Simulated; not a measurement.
Reactions of H6O3Si2, SMILES `O[SiH2]O[SiH2]O`.

Gas-phase electronic energies from the program, PBE0-D4/def2-TZVP geometries. CBS: MP2 limit from def2 TZ/QZ plus the TZ coupled-cluster correction, frozen cores. This one scheme is used for every species, atoms too. DFT in def2-TZVPP. No spin–orbit coupling; open shells (•) take unrestricted orbitals. Elements past krypton have def2 core potentials. Bonds to Ge, W are less sure, by a few kJ/mol each and by 10 to 20 or more in all where they break to atoms, as the def2 sets lack core-valence functions. Scalar relativity is left out up to krypton. Each species was taken in one conformer, which may not be the lowest.

| reaction | CCSD(T)/CBS(def2) (kcal/mol) |
| --- | --- |
| `O[SiH2]O[SiH2]O` + CH₃SH → `CS[SiH2]O` + `O[SiH2]O` | ? |
| `O[SiH2]O[SiH2]O` + `C[O][Ge]([F])([F])[O]C` → `CO[SiH](O)O[SiH2]O` + `C[O][GeH]([F])[F]` | -22.6 |
| `O[SiH2]O[SiH2]O` → `O[SiH2]O` + `O[SiH]` | 74.9 |
| `O[SiH2]O[SiH2]O` + `BO[SiH3]` → `O[SiH2]BO[SiH3]` + `O[SiH2]O` | 38.5 |
| `O[SiH2]O[SiH2]O` + SiH₄ → `O[SiH2]O[SiH2][SiH3]` + H₂O | 27.8 |
| `O[SiH2]O[SiH2]O` → H• + `O[SiH]O[SiH2]O`• | 100.4 |
| `O[SiH2]O[SiH2]O` + `[O]=[W]([OH])([F])([Cl])[Cl]` → `O[SiH2]O[SiH2]F` + `[O]=[W]([OH])([OH])([Cl])[Cl]` | ? |
| `O[SiH2]O[SiH2]O` + H• → `O[SiH]O[SiH2]O`• + H₂ | -9.6 |
| `O[SiH2]O[SiH2]O` + `C[SiH2]O` → `C[SiH2]O[SiH2]O` + `O[SiH2]O` | ? |
| `O[SiH2]O[SiH2]O` + `OBNCO` → `OBN[SiH2]O` + `OCO[SiH2]O` | 17.5 |

Task: Fill in the missing values. (An estimate is asked.)

Result: The calculation gave: `O[SiH2]O[SiH2]O` + CH₃SH → `CS[SiH2]O` + `O[SiH2]O`: +14.1 kcal/mol; `O[SiH2]O[SiH2]O` + `[O]=[W]([OH])([F])([Cl])[Cl]` → `O[SiH2]O[SiH2]F` + `[O]=[W]([OH])([OH])([Cl])[Cl]`: -7.8 kcal/mol; `O[SiH2]O[SiH2]O` + `C[SiH2]O` → `C[SiH2]O[SiH2]O` + `O[SiH2]O`: -0.9 kcal/mol.

Largest T1 diagnostic: 0.021, for `[O]=[W]([OH])([OH])([Cl])[Cl]`.

Wall-clock times of runs on species here (2 to 15 atoms): PBE0-D4/def2-TZVPP single point (23 runs), 0.05 to 12 s each on 2 to 4 threads, plus one NVIDIA H100 GPU for 2 of the runs; PBE0-D4/def2-TZVP vibrational analysis (15 runs), 0.15 s to 3.4 min each on 2 to 4 threads, plus one NVIDIA H100 GPU for one of the runs. They ran on various AMD EPYC, Arm Neoverse and Intel Xeon processors (where recorded). Some hosts and some GPUs were shared, and the program was a development build.
